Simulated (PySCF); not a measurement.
Here is a job for PySCF.
```python
from pyscf import gto, scf, dft

mol = gto.M(
    atom='''
O     1.65790534   -0.88270612   -0.07220064
C     0.98936800    0.25369855   -0.36291891
O     1.22640711    1.42611907    0.05638304
C    -0.59071777   -0.06640763   -0.02476285
F    -0.78362860   -0.22649549    1.28232619
F    -1.35925859    0.90600159   -0.46203374
F    -0.91655170   -1.18974048   -0.63825805
H     2.06854888   -0.87893974    0.81432182
''',
    basis='6-31g',
    spin=2,
    verbose=3,
)

mf = dft.UKS(mol)
mf.xc = 'lda,vwn'
mf.kernel()
```

**Question.** What does this run give for the total energy, dipole moment, number of basis functions, nuclear repulsion energy, <S^2>, Mulliken (on the basis functions themselves) charges in atom order?

**Answer.** 
```json
{
  "total_energy": "-522.8430 Eh",
  "dipole_moment": "2.09 D",
  "number_of_basis_functions": "65",
  "nuclear_repulsion_energy": "335.7641 Eh",
  "<S^2>": "2.002",
  "Mulliken (on the basis functions themselves) charges in atom order": "O1 -0.48, C2 0.29, O3 -0.23, C4 0.56, F5 -0.18, F6 -0.17, F7 -0.16, H8 0.39"
}
```

These values belong to a triplet (`spin=2`) of trifluoroacetic acid, an excited state: the molecule's ground state is a closed-shell singlet. The SCF isn't shown to have found the lowest triplet.
